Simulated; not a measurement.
Reactions of C$_{2}$H$_{4}$ClFOSi, SMILES `FC1(CCl)O[SiH2]1`.

Calculated with an electronic-structure code (gas phase, PBE0-D4/def2-TZVP geometries, no zero-point term in ΔE). CCSD(T)/CBS adds triple-zeta CCSD(T) − MP2 to the extrapolated MP2 energy (def2 sets, frozen cores). This one scheme is used for every species, atoms too. DFT in def2-TZVPP. No spin–orbit coupling; open shells (•) take unrestricted orbitals. Spin–orbit coupling would lower the free atoms: a little for C, Cl, F, O, Si. One conformer a species, not always the lowest.

```
                                                  reaction  HF/CBS(def2) (kcal/mol)  PBE0-D4 (kcal/mol)  PBE-D4 (kcal/mol)
      `FC1(CCl)O[SiH2]1` + HCl → `FC1(Cl)O[SiH2]1` + `CCl`                      7.1                 6.9                5.8
`FC1(CCl)O[SiH2]1` → `[CH2]` (triplet) + `FC1(Cl)O[SiH2]1`                     71.9               104.5              105.9
       `FC1(CCl)O[SiH2]1` + NH₃ → `NC1(F)O[SiH2]1` + `CCl`                     -1.9                 0.3                0.5
   `FC1(CCl)O[SiH2]1` + `CCCC` → `CCCCCCl` + `FC1O[SiH2]1`                      2.0                 2.6                2.8
     `FC1(CCl)O[SiH2]1` + `C#N` → `N#CCCl` + `FC1O[SiH2]1`                      0.6                 1.2                0.8
    `FC1(CCl)O[SiH2]1` → 2 C• + Cl• + F• + 4 H• + O• + Si•                    604.8               878.1              903.1
```

**Question.** Give the CCSD(T)/CBS values in the same order. (Best estimate.)

**Answer.** The calculation gave: 8.2, 106.1, 1.9, 2.3, 3.4, 874.6 kcal/mol.

Largest T1 diagnostic: 0.015, for `FC1O[SiH2]1`.

Wall times of runs on species here (2 to 17 atoms): PBE0-D4/def2-TZVPP single point (12 runs), 0.2 to 6 s each on 2 to 4 threads, plus one NVIDIA H100 GPU for one of the runs; PBE0-D4/def2-TZVP vibrational analysis (10 runs), 1.5 s to 3.3 min each on 2 threads. They ran on various AMD EPYC, Arm Neoverse and Intel Xeon processors (where recorded). Some hosts and some GPUs were shared with other jobs. The program was a development build.
